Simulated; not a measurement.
Consider the ligand exchange at the Si–C bond: `N[SiH](S)CCl` + NH₃ → `N[SiH](N)S` + `CCl`.

Gas-phase electronic energies from the program, PBE0-D4/def2-TZVP geometries. CCSD(T)/CBS adds triple-zeta CCSD(T) − MP2 to the extrapolated MP2 energy (def2 sets, frozen cores). This one scheme is used for every species. DFT in def2-TZVPP. B3LYP here is the variant with VWN-RPA as its local correlation; programs differ in this. Each species was taken in one conformer, which may not be the lowest.

`N[SiH](S)CCl`:

Cartesian coordinates in Å:
```
N 0.629 -0.223 1.550
Si 0.714 0.042 -0.136
S 0.732 2.063 -0.845
C -0.769 -0.853 -0.871
Cl -2.272 -0.182 -0.166
H -0.272 -0.133 1.997
H 1.361 0.127 2.149
H 1.985 -0.512 -0.662
H -0.522 2.312 -0.428
H -0.753 -1.918 -0.638
H -0.832 -0.723 -1.951
```

NH₃:

Cartesian coordinates in Å:
```
N -0.125 -0.230 0.104
H -0.536 0.620 0.470
H 0.861 -0.205 0.331
H -0.200 -0.185 -0.905
```

`N[SiH](N)S`:

```xyz
10

N     1.470    0.282    0.446
Si   -0.189   -0.060    0.232
N    -0.771    1.083   -0.889
S    -0.788   -1.917   -0.672
H     2.096    0.279   -0.344
H     1.935   -0.028    1.284
H    -0.738   -0.081    1.615
H    -1.660    0.965   -1.343
H    -0.491    2.048   -0.825
H    -0.864   -2.571    0.498
```

`CCl`:

```xyz
5

C     0.121    0.048   -0.066
Cl   -1.352   -0.532    0.732
H    -0.163    0.644   -0.929
H     0.709   -0.812   -0.379
H     0.685    0.652    0.641
```

```tsv
level	ΔE (kJ/mol)	difference from CCSD(T)/CBS
PBE-D4	-56.4	7.0
r2SCAN-D4	-64.5	-1.1
PBE0-D4	-60.6	2.8
B3LYP-D4	-64.2	-0.8
ωB97X-V	-64.6	-1.2
ωB97M-V	-63.6	-0.2
B2PLYP	-69.7	-6.3
PBE	-61.5	1.9
r2SCAN	-66.0	-2.6
PBE0	-65.4	-2.0
B3LYP	-72.5	-9.1
HF/def2-TZVPP	-83.8	-20.4
MP2/def2-TZVPP	-63.5	-0.1
SCS-MP2/def2-TZVPP	-67.1	-3.7
CCSD/def2-TZVPP	-66.9	-3.5
CCSD(T)/def2-TZVPP	-63.4	0.0
HF/def2-QZVPP	-85.0	-21.6
MP2/def2-QZVPP	-63.9	-0.5
SCS-MP2/def2-QZVPP	-67.7	-4.3
HF/CBS(def2)	-85.2	-21.8
MP2/CBS(def2)	-63.5	-0.1
CCSD/CBS(def2)	-67.0	-3.6
CCSD(T)/CBS	-63.4	0
```

Largest T1 diagnostic among the species: 0.010.

In def2-TZVPP, CCSD(T) changes the Hartree–Fock value by +20.4 kJ/mol (the triples alone add +3.5 kJ/mol) and MP2 changes it by +20.3 kJ/mol. The D4 term adds +8.2 kJ/mol with B3LYP and +4.8 kJ/mol with PBE0; it sums over pairs of atoms, weighted by their polarisabilities, and B3LYP, whose exchange is more repulsive, gets the larger term. From PBE to PBE0 (25 % exact exchange), in def2-TZVPP and without D4, ΔE moves by −3.9 kJ/mol.

CCSD(T)/CBS has its own doubt, a few kJ/mol and more with outer-core shells, so smaller differences from it don't rank the levels.

Wall-clock times of runs on species here (4 to 11 atoms): PBE-D4/def2-TZVPP single point (4 runs), 1.1 to 4.1 s each on 2 to 4 threads; B3LYP-D4/def2-TZVPP single point (4 runs), 0.83 to 7 s each on 2 to 4 threads; B97M-V/def2-TZVPP single point (3 runs), 1.2 to 15 s each on 2 threads; PBE0-D4/def2-TZVP vibrational analysis (3 runs), 7.5 s to 3.1 min each on 2 threads; PBE0-D4/def2-TZVP relaxation (4 runs), 2.4 to 55 s each on 2 to 4 threads; CCSD(T)/def2-TZVPP single point (4 runs), 1.6 s to 3 min each on 2 to 4 threads. They ran on various AMD EPYC and Arm Neoverse processors (where recorded). Some hosts were shared with other jobs. The program was a development build.
